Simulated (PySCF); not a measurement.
These are PBE-D3(BJ)/def2-TZVP // PBE0-D3(BJ)/def2-SVP in PySCF values and carry that method's errors. Gas-phase values, no solvent. One relaxed conformer stands for a flexible species; it need not be the lowest. Excitations are Tamm–Dancoff values on a coarser integration grid. The basis has no diffuse functions, so Rydberg states are missing or too high.

Reference species (SMILES): `C=C[C@]12CC[C@H](CC1)C2` (C–C–C–C torsion 119°) (neutral, multiplicity 1).

The HOMO is -6.08 eV, the HOMO–LUMO gap is 5.45 eV and the T1 excitation (TDA) is 4.46 eV.

Changed species: `[C@@H]12CC[C@H](C2)C[C@H]1C=C` (C–C–C–C torsion 128°).

What does the change do to the HOMO, HOMO–LUMO gap and T1 excitation (TDA)?

the HOMO rises by 0.02 eV, to -6.06 eV; the HOMO–LUMO gap falls by 0.07 eV, to 5.38 eV; the T1 excitation (TDA) decreases by 0.05 eV, to 4.41 eV.
